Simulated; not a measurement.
Neutral iron, configuration [Ar] 3d6 4s1.75 4d0.25 (fractional occupations, a model configuration).

All-electron calculation, Dirac Kohn-Sham, LDA (Slater exchange, Perdew-Wang correlation), spin-unpolarised, spherical densities, point nucleus; open shells are shared between the two j in proportion to 2j + 1. Program: a radial shooting solver on a logarithmic mesh with Libxc functionals.

Energy parts (eV):
| part | energy |
|---|---|
| total | -34562.798 |
| kinetic | 35026.955 |
| electron-nucleus | -82742.475 |
| Hartree | 14601.203 |
| exchange-correlation | -1448.482 |

Orbitals (lengths in bohr, moments of r in powers of bohr; <r^-3> diverges for s and p1/2; r(90%) holds 90 % of the orbital's charge):
1s1/2: occ. 2; eigenvalue (eV) -6983.433; r(90%) 0.105; <r> 0.05855; small-component weight 8.72e-03
2s1/2: occ. 2; eigenvalue (eV) -819.2989; r(90%) 0.415; <r> 0.2674; small-component weight 1.60e-03
2p1/2: occ. 2; eigenvalue (eV) -707.7437; r(90%) 0.384; <r> 0.2337; small-component weight 1.58e-03
2p3/2: occ. 4; eigenvalue (eV) -695.2935; <r^-3> 468.4; r(90%) 0.388; <r> 0.2368; small-component weight 1.56e-03
3s1/2: occ. 2; eigenvalue (eV) -95.1651; r(90%) 1.22; <r> 0.8122; small-component weight 3.49e-04
3p1/2: occ. 2; eigenvalue (eV) -62.6311; r(90%) 1.32; <r> 0.8524; small-component weight 3.10e-04
3p3/2: occ. 4; eigenvalue (eV) -61.0783; <r^-3> 58.79; r(90%) 1.33; <r> 0.8620; small-component weight 3.04e-04
3d3/2: occ. 2.4; eigenvalue (eV) -9.5026; <r^-3> 5.009; r(90%) 1.99; <r> 1.130; small-component weight 1.90e-04
3d5/2: occ. 3.6; eigenvalue (eV) -9.3490; <r^-3> 4.912; r(90%) 2.01; <r> 1.137; small-component weight 1.88e-04
4s1/2: occ. 1.75; eigenvalue (eV) -6.8428; r(90%) 4.38; <r> 2.884; small-component weight 3.33e-05
4p1/2: occ. 0; eigenvalue (eV) -2.5527; r(90%) 6.20; <r> 3.967; small-component weight 1.75e-05
4p3/2: occ. 0; eigenvalue (eV) -2.4950; <r^-3> 2.199; r(90%) 6.27; <r> 4.013; small-component weight 1.71e-05
4d3/2: occ. 0.1; eigenvalue (eV) -0.2796; <r^-3> 0.0008656; r(90%) 32.0; <r> 22.85; small-component weight 3.22e-07
4d5/2: occ. 0.15; eigenvalue (eV) -0.2795; <r^-3> 0.0008679; r(90%) 32.0; <r> 22.85; small-component weight 3.22e-07
5s1/2: occ. 0; eigenvalue (eV) -0.6648; r(90%) 20.5; <r> 13.04; small-component weight 1.93e-06

The highest occupied level is 4d5/2 at -0.280 eV. The configuration is held as typed, so some empty levels lie below it. Summed over all electrons, <r^2> = 177.5 bohr^2, which gives a Langevin (diamagnetic) susceptibility term of -141 x 10^-6 cm^3/mol. The density falls to 0.001 e/bohr^3 at r = 4.31 bohr.

Time and hardware: the run behind this took 0.15 s of wall time on one thread (processor not recorded).
